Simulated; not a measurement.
Reactions of C2H3BF2O (`O=CCB(F)F`).

Program: an electronic-structure code. Geometries: PBE0-D4/def2-TZVP. ΔE: electronic, gas phase. CCSD(T)/CBS is the MP2 limit (def2-TZVPP, def2-QZVPP) plus CCSD(T) − MP2 in def2-TZVPP, frozen cores. This one scheme is used for every species. Functionals use def2-TZVPP. B3LYP here is the variant with VWN-RPA as its local correlation; programs differ in this. Elements past krypton have def2 core potentials. For Br, I outer-core shells are correlated without core-valence functions, which leaves a few kJ/mol of doubt a bond. Scalar relativity is left out up to krypton. Each species was taken in one conformer, which may not be the lowest.

| reaction | B3LYP-D4 (kcal/mol) | CCSD(T)/CBS(def2) (kcal/mol) |
| --- | --- | --- |
| `O=CCB(F)F` + `ClC1CO1` → `FB(F)C1CO1` + `O=CCCl` | 5.2 | 4.8 |
| `O=CCB(F)F` + H₂ → `CB(F)F` + `C=O` | -8.4 | -8.6 |
| `O=CCB(F)F` → `FB(F)C1CO1` | 27.2 | 25.6 |
| `O=CCB(F)F` + HCl → `O=CCCl` + `FBF` | 18.0 | 18.3 |
| `O=CCB(F)F` → `O=CC(F)BF` | 61.6 | 63.7 |
| `O=CCB(F)F` + HI → `FB(F)I` + `CC=O` | -9.6 | -9.8 |
| `O=CCB(F)F` + CH₄ → `CCB(F)F` + `C=O` | 11.1 | 9.9 |
| `O=CCB(F)F` + `F[SiH](F)F` → `FB(F)[Si](F)(F)F` + `CC=O` | 8.5 | 10.2 |
| `O=CCB(F)F` + `COC(C)=O` → `CC(=O)OB(F)F` + `CCC=O` | -28.4 | -29.2 |
| `O=CCB(F)F` + HBr → `FB(F)Br` + `CC=O` | -13.6 | -13.7 |

Largest T1 diagnostic: 0.015, for `C=O`.

Wall-clock times of runs on species here (2 to 11 atoms): PBE0-D4/def2-TZVPP single point (22 runs), 0.05 to 7.5 s each; PBE0-D4/def2-TZVP vibrational analysis (19 runs), 0.15 s to 2.7 min each. They ran on 2 to 4 threads of various AMD EPYC, Arm Neoverse and Intel Xeon processors (where recorded). Some hosts were shared with other jobs. The program was a development build.
